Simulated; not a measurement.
Basis sets compared for ZrCp2(CCH)2 (C₁₄H₁₂Zr). Total charge 0; singlet. Geometry PBE-D4/def2-SVP. The program on 4 threads of Arm Neoverse V2 on a shared host; times are rough, and most runs start from earlier orbitals.

```xyz
27

Zr   -0.011    0.160    0.039
C    -0.208   -2.114    1.106
C    -1.316   -1.356    1.581
C    -0.810   -0.302    2.402
C     0.608   -0.408    2.432
C     0.985   -1.520    1.620
H    -0.261   -3.001    0.464
H    -2.373   -1.536    1.349
H    -1.412    0.468    2.897
H     1.294    0.262    2.962
H     2.012   -1.860    1.433
C     0.882   -1.235   -1.840
C     1.408    0.068   -2.063
C     0.317    0.938   -2.359
C    -0.882    0.169   -2.345
C    -0.539   -1.173   -2.011
H     1.466   -2.132   -1.600
H     2.461    0.363   -1.991
H     0.387    2.018   -2.535
H    -1.892    0.551   -2.528
H    -1.240   -2.013   -1.926
C    -1.828    1.421    0.150
C    -2.797    2.192    0.239
H    -3.638    2.869    0.319
C     1.634    1.571    0.497
C     2.500    2.425    0.745
H     3.251    3.174    0.962
```

In the def2 sets Zr takes a core potential; there is no spin–orbit coupling.

Binding counts from free atoms (Zr triplet, C triplet, H doublet) in the same basis, without a counterpoise term.

```tsv
level	functions	energy (Eh)	HOMO (eV)	LUMO (eV)	binding per atom (eV)	wall time
PBE-D4/def2-SVP	287	-586.6611	-5.66	-2.72	–	9 s
PBE0-D4/def2-SVP	287	-586.6868	-6.71	-1.95	5.20	17 s
```

Problem. Estimate the rows for PBE-D4/def2-TZVP, PBE0-D4/def2-TZVP (with forces).

Solution. 
```
                          level  functions  energy (Eh)  HOMO (eV)  LUMO (eV)  binding per atom (eV)  wall time
               PBE-D4/def2-TZVP        546    -587.2489      -5.70      -2.80                      –       21 s
PBE0-D4/def2-TZVP (with forces)        546    -587.2699      -6.70      -1.99                   5.14       74 s
```
